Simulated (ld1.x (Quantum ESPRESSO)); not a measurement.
Building the TM potential for gold (Au) (PBEsol, non-relativistic).

ld1.x (Quantum ESPRESSO) 7.5 was run on this input:

```
&input
   title='Au', zed=79., rel=0, dft='PBESOL', iswitch=3,
   config='[Xe] 4f14 5d9.5 6s0 6p0',
   nld=3, rlderiv=3.20, eminld=-4.0, emaxld=5.0, deld=0.02
 /
 &inputp
   pseudotype=2, tm=.true., lloc=1,
   nlcc=.false.,
   file_pseudopw='Au.UPF', file_wfcaegen='ae.wfc', file_wfcncgen='nc.wfc', file_beta='beta', file_chi='chi'
 /
3
6S  1  0   0.00   0.00  2.60  2.60  0.0
5D  3  2   9.50   0.00  2.20  2.20  0.0
6P  2  1   0.00   0.00  2.95  2.95  0.0
 &test
   configts(1)='5d9.5 6s0 6p0'
 /
```

Command:

```bash
ld1.x < Au.in > Au.out
```

The program printed (shortened: banner, matrices, multipoles, cross overlaps and the repeated all-electron block are left out):

```
Program LD1 v.7.5
     --------------------------- All-electron run ----------------------------

     Au

     atomic number is 79.00
     dft =PBESOL   lsd =0 sic =0 latt =0  beta=0.20 tr2=1.0E-14
     Exchange-correlation= PBESOL
                           (   1   4  10   8   0   0   0)
     mesh =1279 r(mesh) = 100.03820 a.u. xmin = -7.00 dx = 0.01250
     1 Ry =  13.60569312 eV

     n l     nl                  e(Ry)          e(Ha)          e(eV)
     1 0     1S 1( 2.00)     -5370.1660     -2685.0830    -73064.8310
     2 0     2S 1( 2.00)      -897.0768      -448.5384    -12205.3511
     2 1     2P 1( 6.00)      -862.5617      -431.2809    -11735.7499
     3 0     3S 1( 2.00)      -210.7476      -105.3738     -2867.3675
     3 1     3P 1( 6.00)      -194.4613       -97.2307     -2645.7813
     4 0     4S 1( 2.00)       -45.2453       -22.6227      -615.5938
     4 1     4P 1( 6.00)       -38.2224       -19.1112      -520.0424
     3 2     3D 1(10.00)      -164.0482       -82.0241     -2231.9897
     5 0     5S 1( 2.00)        -7.2589        -3.6295       -98.7627
     5 1     5P 1( 6.00)        -5.0334        -2.5167       -68.4826
     4 2     4D 1(10.00)       -25.3051       -12.6525      -344.2930
     4 3     4F 1(14.00)        -7.9957        -3.9978      -108.7866
     5 2     5D 1( 9.50)        -1.6035        -0.8018       -21.8167
     6 0     6S 1( 0.00)        -1.0928        -0.5464       -14.8690
     6 1     6P 1( 0.00)        -0.7140        -0.3570        -9.7149

     final scf error:  6.6E-15 reached in  29 iterations

     Etot =  -35728.321566 Ry,  -17864.160783 Ha, -486108.579030 eV

     Ekin =   35718.840568 Ry,   17859.420284 Ha,  485979.583473 eV
     Encl =  -85032.735971 Ry,  -42516.367985 Ha,-1156929.311026 eV
     Eh   =   14259.753832 Ry,    7129.876916 Ha,  194013.834641 eV
     Exc  =    -674.179995 Ry,    -337.089997 Ha,   -9172.686119 eV

     normalization and overlap integrals

     s(1S/1S) =  1.000000  <r> =   0.0192  <r2> =    0.0005  r(max) =   0.0127
     s(2S/2S) =  1.000000  <r> =   0.0807  <r2> =    0.0076  r(max) =   0.0693
     s(2P/2P) =  1.000000  <r> =   0.0682  <r2> =    0.0056  r(max) =   0.0533
     s(3S/3S) =  1.000000  <r> =   0.2038  <r2> =    0.0473  r(max) =   0.1884
     s(3P/3P) =  1.000000  <r> =   0.1941  <r2> =    0.0435  r(max) =   0.1769
     s(4S/4S) =  1.000000  <r> =   0.4489  <r2> =    0.2269  r(max) =   0.4192
     s(4P/4P) =  1.000000  <r> =   0.4530  <r2> =    0.2328  r(max) =   0.4192
     s(3D/3D) =  1.000000  <r> =   0.1695  <r2> =    0.0335  r(max) =   0.1395
     s(5S/5S) =  1.000000  <r> =   1.0265  <r2> =    1.1823  r(max) =   0.9329
     s(5P/5P) =  1.000000  <r> =   1.1168  <r2> =    1.4108  r(max) =   0.9931
     s(4D/4D) =  1.000000  <r> =   0.4610  <r2> =    0.2452  r(max) =   0.4140
     s(4F/4F) =  1.000000  <r> =   0.4868  <r2> =    0.2857  r(max) =   0.3699
     s(5D/5D) =  1.000000  <r> =   1.5071  <r2> =    2.6736  r(max) =   1.1979
     s(6S/6S) =  1.000000  <r> =   2.8294  <r2> =    9.0173  r(max) =   2.4426
     s(6P/6P) =  1.000000  <r> =   3.4781  <r2> =   13.6912  r(max) =   2.9834

     ------------------------ End of All-electron run ------------------------

     --------------------- Generating NC pseudopotential ---------------------

      Generating local pot.: lloc=1, matching radius rcloc =   2.9500

      Wfc   6S  rcut= 2.600  Using Troullier-Martins method

      Wfc   5D  rcut= 2.183  Using Troullier-Martins method

     ------------------- End of pseudopotential generation -------------------

     Computing logarithmic derivative in   3.19575
     Computing logarithmic derivative in   3.19575
     Computing the partial wave expansion
     R is outside the sphere for l=    0 j= 0.00
       no projector for channel:   1
     R is outside the sphere for l=    2 j= 0.00

     ---------------------- Testing the pseudopotential ----------------------

     Au

     atomic number is 79.00   valence charge is 11.00
     dft =PBESOL   lsd =0 sic =0 latt =0  beta=0.20 tr2=1.0E-14
     mesh =1279 r(mesh) = 100.03820 xmin = -7.00 dx = 0.01250

     n l     nl             e AE (Ry)        e PS (Ry)    De AE-PS (Ry)
     3 2     5D   1( 9.50)       -1.60350       -1.60350        0.00000
     1 0     6S   1( 0.00)       -1.09285       -1.09285        0.00000
     2 1     6P   1( 0.00)       -0.71403       -0.71403        0.00000

     eps = 2.1E-15  iter =  4

     Etot =  -35728.321566 Ry,  -17864.160783 Ha, -486108.579030 eV
     Etotps =   -66.263621 Ry,     -33.131811 Ha,    -901.562495 eV

     Ekin =      50.239529 Ry,      25.119764 Ha,     683.543612 eV
     Encl =    -102.053472 Ry,     -51.026736 Ha,   -1388.508218 eV
     Ehrt =      53.927591 Ry,      26.963795 Ha,     733.722250 eV
     Ecxc =      -9.541912 Ry,      -4.770956 Ha,    -129.824322 eV
     Epseu=     -58.835357 Ry,     -29.417679 Ha,    -800.495815 eV

     ---------------------- End of pseudopotential test ----------------------
```

Generation and configuration tests took about 1.8 s on one core of a shared server CPU.

Transferability test of the new file with ld1.x, input:

```
&input
   title='Au', zed=79., rel=0, dft='PBESOL', iswitch=2,
   config='[Xe] 4f14 5d9.5 6s0 6p0'
 /
 &test
   file_pseudo='Au.UPF', nconf=8,
   configts(1)='5d9.5 6s0 6p0',
   configts(2)='5d10 6s1 6p0',
   configts(3)='5d10 6s0 6p0',
   configts(4)='5d9 6s0 6p0',
   configts(5)='5d9 6s1 6p1',
   configts(6)='5d7 6s0 6p0',
   configts(7)='5d10 6s0.5 6p0',
   configts(8)='5d9 6s2 6p0'
 /
```

```bash
ld1.x < Au.test.in > Au.test.out
```

Pseudopotential blocks of its output, shortened (energy terms left out; the distinct warnings before each block abridged to one line each):

```
     ---------------------- Testing the pseudopotential ----------------------

     n l     nl             e AE (Ry)        e PS (Ry)    De AE-PS (Ry)
     3 2     5D   1( 9.50)       -1.60350       -1.60350       -0.00000
     1 0     6S   1( 0.00)       -1.09285       -1.09285        0.00000
     2 1     6P   1( 0.00)       -0.71403       -0.71403       -0.00000

     eps = 2.6E-16  iter =  4

     Etot =  -35728.321567 Ry,  -17864.160783 Ha, -486108.579036 eV
     Etotps =   -66.263621 Ry,     -33.131811 Ha,    -901.562494 eV

     ---------------------- End of pseudopotential test ----------------------

          Warning: convergence not achieved
     ---------------------- Testing the pseudopotential ----------------------

     n l     nl             e AE (Ry)        e PS (Ry)    De AE-PS (Ry)
     3 2     5D   1(10.00)       -0.59439       -0.58817       -0.00622  !
     1 0     6S   1( 1.00)       -0.30359       -0.30587        0.00227
     2 1     6P   1( 0.00)       -0.05573       -0.05722        0.00149

     eps = 1.7E-09  iter =201

     Etot =  -35729.546706 Ry,  -17864.773353 Ha, -486125.247907 eV
     Etotps =   -67.488311 Ry,     -33.744155 Ha,    -918.225244 eV
     dEtot_ae =      -1.225139 Ry
     dEtot_ps =      -1.224690 Ry,   Delta E=      -0.000450 Ry

     ---------------------- End of pseudopotential test ----------------------

          ---------------------- Testing the pseudopotential ----------------------

     n l     nl             e AE (Ry)        e PS (Ry)    De AE-PS (Ry)
     3 2     5D   1(10.00)       -1.16514       -1.15567       -0.00946  !
     1 0     6S   1( 0.00)       -0.77555       -0.77694        0.00139
     2 1     6P   1( 0.00)       -0.44452       -0.44641        0.00189

     eps = 3.1E-15  iter =  7

     Etot =  -35729.012581 Ry,  -17864.506290 Ha, -486117.980758 eV
     Etotps =   -66.952130 Ry,     -33.476065 Ha,    -910.930133 eV
     dEtot_ae =      -0.691014 Ry
     dEtot_ps =      -0.688509 Ry,   Delta E=      -0.002505 Ry

     ---------------------- End of pseudopotential test ----------------------

          ---------------------- Testing the pseudopotential ----------------------

     n l     nl             e AE (Ry)        e PS (Ry)    De AE-PS (Ry)
     3 2     5D   1( 9.00)       -2.06768       -2.07997        0.01229  !
     1 0     6S   1( 0.00)       -1.43002       -1.43006        0.00004
     2 1     6P   1( 0.00)       -1.00761       -1.00603       -0.00158

     eps = 1.7E-15  iter =  7

     Etot =  -35727.404781 Ry,  -17863.702390 Ha, -486096.105525 eV
     Etotps =   -65.343854 Ry,     -32.671927 Ha,    -889.048420 eV
     dEtot_ae =       0.916786 Ry
     dEtot_ps =       0.919768 Ry,   Delta E=      -0.002981 Ry

     ---------------------- End of pseudopotential test ----------------------

          Warning: convergence not achieved
     ---------------------- Testing the pseudopotential ----------------------

     n l     nl             e AE (Ry)        e PS (Ry)    De AE-PS (Ry)
     3 2     5D   1( 9.00)       -0.92759       -0.94191        0.01432  !
     1 0     6S   1( 1.00)       -0.46202       -0.46285        0.00084
     2 1     6P   1( 1.00)       -0.15509       -0.15514        0.00005

     eps = 3.9E-10  iter =201

     Etot =  -35728.890532 Ry,  -17864.445266 Ha, -486116.320199 eV
     Etotps =   -66.829794 Ry,     -33.414897 Ha,    -909.265674 eV
     dEtot_ae =      -0.568965 Ry
     dEtot_ps =      -0.566173 Ry,   Delta E=      -0.002792 Ry

     ---------------------- End of pseudopotential test ----------------------

          Warning: n=3, l=2 expected 0 nodes, found 1
     ---------------------- Testing the pseudopotential ----------------------

     n l     nl             e AE (Ry)        e PS (Ry)    De AE-PS (Ry)
     3 2     5D   1( 7.00)       -4.13267       -4.20312        0.07045  !
     1 0     6S   1( 0.00)       -2.94077       -2.96666        0.02589  !
     2 1     6P   1( 0.00)       -2.36814       -2.37015        0.00201

     eps = 7.5E-15  iter =  7

     Etot =  -35721.254884 Ry,  -17860.627442 Ha, -486012.431913 eV
     Etotps =   -59.111186 Ry,     -29.555593 Ha,    -804.248655 eV
     dEtot_ae =       7.066683 Ry
     dEtot_ps =       7.152435 Ry,   Delta E=      -0.085752 Ry

     ---------------------- End of pseudopotential test ----------------------

          Warning: convergence not achieved
     ---------------------- Testing the pseudopotential ----------------------

     n l     nl             e AE (Ry)        e PS (Ry)    De AE-PS (Ry)
     3 2     5D   1(10.00)       -0.86848       -0.86084       -0.00764  !
     1 0     6S   1( 0.50)       -0.53139       -0.53355        0.00216
     2 1     6P   1( 0.00)       -0.23919       -0.24122        0.00203

     eps = 1.5E-10  iter =201

     Etot =  -35729.338761 Ry,  -17864.669381 Ha, -486122.418671 eV
     Etotps =   -67.279221 Ry,     -33.639610 Ha,    -915.380429 eV
     dEtot_ae =      -1.017194 Ry
     dEtot_ps =      -1.015599 Ry,   Delta E=      -0.001595 Ry

     ---------------------- End of pseudopotential test ----------------------

          Warning: convergence not achieved
     ---------------------- Testing the pseudopotential ----------------------

     n l     nl             e AE (Ry)        e PS (Ry)    De AE-PS (Ry)
     3 2     5D   1( 9.00)       -0.81372       -0.82669        0.01297  !
     1 0     6S   1( 2.00)       -0.38721       -0.38771        0.00050
     2 1     6P   1( 0.00)       -0.09732       -0.09724       -0.00008

     eps = 8.4E-10  iter =201

     Etot =  -35729.189112 Ry,  -17864.594556 Ha, -486120.382596 eV
     Etotps =   -67.129054 Ry,     -33.564527 Ha,    -913.337315 eV
     dEtot_ae =      -0.867546 Ry
     dEtot_ps =      -0.865433 Ry,   Delta E=      -0.002112 Ry

     ---------------------- End of pseudopotential test ----------------------
```
